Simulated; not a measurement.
Reactions of `CC1=CCCCC1`.

Calculated with an electronic-structure code (gas phase, PBE0-D4/def2-TZVP geometries, no zero-point term in ΔE). CBS: MP2 limit from def2 TZ/QZ plus the TZ coupled-cluster correction, frozen cores. This one scheme is used for every species, atoms too. Open shells (•) are unrestricted, without spin–orbit coupling. Spin–orbit coupling would lower the free atoms: a little for C. Each species was taken in one conformer, which may not be the lowest.

(1) Order these by ΔE at CCSD(T)/CBS, lowest first. (An estimate is asked.)
A. `CC1=CCCCC1` + `CBBF` → `CBB(C)F` + `C1=CCCCC1`
B. `CC1=CCCCC1` + H₂ → `C1=CCCCC1` + CH₄
C. `CC1=CCCCC1` + `O[Si]S` → `CS[Si]O` + `C1=CCCCC1`
D. `CC1=CCCCC1` → `C1=CCCCC1` + `[CH2]` (triplet)
E. `CC1=CCCCC1` → 7 C• + 12 H•

Largest T1 diagnostic: 0.015, for `O[Si]S`.

## Answers

(1) B (-53.4 kJ/mol), A (-40.3 kJ/mol), C (+15.0 kJ/mol), D (+449.8 kJ/mol), E (+8016.0 kJ/mol).

Wall-clock times of runs on species here: PBE0-D4/def2-TZVP vibrational analysis (6 runs), 0.15 s to 3.4 min each. They ran on 2 threads of AMD EPYC 7R13 or Arm Neoverse V2 (where recorded), plus one NVIDIA H100 GPU for one of the runs. Some shared hosts and GPUs; development build.
